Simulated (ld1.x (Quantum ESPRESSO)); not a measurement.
# Md TM: all-electron and pseudo phase curves

Md, norm-conserving Troullier–Martins (Kleinman–Bylander form), made with ld1.x (Quantum ESPRESSO) 7.5 (PBE, non-relativistic). Core [Rn] 5f12, reference 6d1 7s2 7p0. Waves: 7p (bound, empty): rc 3.10 bohr; 6d (bound): rc 2.50 bohr; 7s (bound): rc 3.45 bohr. Local part: the s channel. Core correction: Bessel-smoothed model core inside 1.45 bohr.

The phase is arctan(r·u′/u) with u = r·R(r), unwrapped; energies in Ry, scanned from -2 to 5 Ry. A pole is an energy at which the radial function vanishes at the test radius. The pseudo phase is shifted by a multiple of π to meet the all-electron one at the reference energy, and phase errors are pseudo minus all-electron; the curves can meet again beyond the range given. Levels narrower than the energy grid can be missing from the lists of poles.

```tsv
channel	radius (bohr)	reference energy (Ry)	poles, all-electron	poles, pseudo	unbroken range about the reference energy with phases within 0.05 rad	phase error 1 Ry above the reference energy (rad)
s	3.73	-0.27	1.01	0.89, 3.48	below 1.3	-0.019
p	3.73	-0.11	-1.90, 1.73	1.42	-1.7 to 0.3	-0.048
d	3.73	-0.25	0.02, 3.28	0.04, 4.33	below 0.6	+0.066
```

Note: ghost state, extra bound levels that the all-electron valence spectrum of the same l lacks: p at -77.3 eV. A true bound ghost makes a file unfit for plane-wave use.

Phases in the s channel:

```csv
E (Ry),all-electron,pseudo
-2.00,1.347,1.343
-1.76,1.325,1.321
-1.52,1.296,1.292
-1.28,1.255,1.251
-1.04,1.193,1.188
-0.80,1.085,1.080
-0.56,0.855,0.851
-0.32,0.228,0.227
-0.08,-0.771,-0.776
0.16,-1.216,-1.225
0.40,-1.392,-1.405
0.64,-1.485,-1.503
0.88,-1.545,-1.569
1.12,-1.590,-1.624
1.36,-1.628,-1.680
1.60,-1.665,-1.752
1.84,-1.703,-1.878
2.08,-1.750,-2.244
2.32,-1.813,-3.715
2.56,-1.913,-4.380
2.80,-2.109,-4.549
3.04,-2.619,-4.628
3.28,-3.640,-4.679
3.52,-4.190,-4.718
3.76,-4.396,-4.754
4.00,-4.497,-4.792
4.24,-4.558,-4.841
4.48,-4.598,-4.917
4.72,-4.628,-5.078
4.96,-4.651,-5.698
```

Time and hardware: the calculation behind this needed 4.3 s (wall time) on one thread (processor not recorded).
